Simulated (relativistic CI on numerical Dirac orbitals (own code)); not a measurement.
# Radial parameters of Ds XV

Calculated at this level of theory: Dirac-Coulomb-Breit CI, KLI orbitals optimised for each configuration, model QED (radiative potential, 1s self-energy scaled to tabulated hydrogen-like ionisation energies), unscaled Slater integrals (own radial code, finite nucleus).

Slater integrals F^k, G^k are unscaled and averaged over j, outside the closed core [Xe] 4f14 5d10; ζ comes from projecting the Hamiltonian with its Breit term on Σ l·s of the shell.

- 5f¹⁰6s²6p⁶: F^2(5f,5f) = 145540, F^4(5f,5f) = 97944, F^6(5f,5f) = 73178, ζ(5f) = 13389 cm⁻¹; <r>(5f) = 0.7002, <r^2>(5f) = 0.5625 (bohr units).
- 5f¹²6s²6p⁴: F^2(5f,5f) = 143390, F^4(5f,5f) = 96358, F^6(5f,5f) = 71922, ζ(5f) = 12617, F^2(6p,6p) = 99447, F^2(5f,6p) = 90338, G^2(5f,6p) = 43955, G^4(5f,6p) = 35725, ζ(6p) = 262870 cm⁻¹; <r>(5f) = 0.7104, <r^2>(5f) = 0.5796, <r>(6p) = 1.075, <r^2>(6p) = 1.287 (bohr units).
- 5f¹¹6s²6p⁵: F^2(5f,5f) = 144460, F^4(5f,5f) = 97152, F^6(5f,5f) = 72550, ζ(5f) = 13003, F^2(5f,6p) = 90729, G^2(5f,6p) = 43706, G^4(5f,6p) = 35620, ζ(6p) = 266880 cm⁻¹; <r>(5f) = 0.7052, <r^2>(5f) = 0.5709, <r>(6p) = 1.069, <r^2>(6p) = 1.273 (bohr units).

Averages of the first 9 configurations, taken without configuration mixing, which lowers the lowest level and can move excited configurations by several eV; other configurations of the list can lie among them:

```json
{"Configuration": "5f¹⁰6s²6p⁶", "Parity": "even", "States": "1001", "Average energy above the lowest level (eV)": "83.1"}
{"Configuration": "5f¹²6s²6p⁴", "Parity": "even", "States": "1365", "Average energy above the lowest level (eV)": "40.8"}
{"Configuration": "5f¹¹6s²6p⁵", "Parity": "even", "States": "2184", "Average energy above the lowest level (eV)": "60.7"}
{"Configuration": "5f¹²6p⁶", "Parity": "even", "States": "91", "Average energy above the lowest level (eV)": "195.7"}
{"Configuration": "5f¹¹6s6p⁶", "Parity": "odd", "States": "728", "Average energy above the lowest level (eV)": "138.3"}
{"Configuration": "5f¹²6s6p⁵", "Parity": "odd", "States": "1092", "Average energy above the lowest level (eV)": "116.0"}
{"Configuration": "5f¹¹6s²6p⁴7s", "Parity": "odd", "States": "10920", "Average energy above the lowest level (eV)": "164.2"}
{"Configuration": "5f¹¹6s6p⁵7s", "Parity": "even", "States": "8736", "Average energy above the lowest level (eV)": "241.3"}
{"Configuration": "5f¹¹6p⁶7s", "Parity": "odd", "States": "728", "Average energy above the lowest level (eV)": "322.9"}
```

Cost: the calculation behind this took 2.4 s of wall time on one thread (processor not recorded).
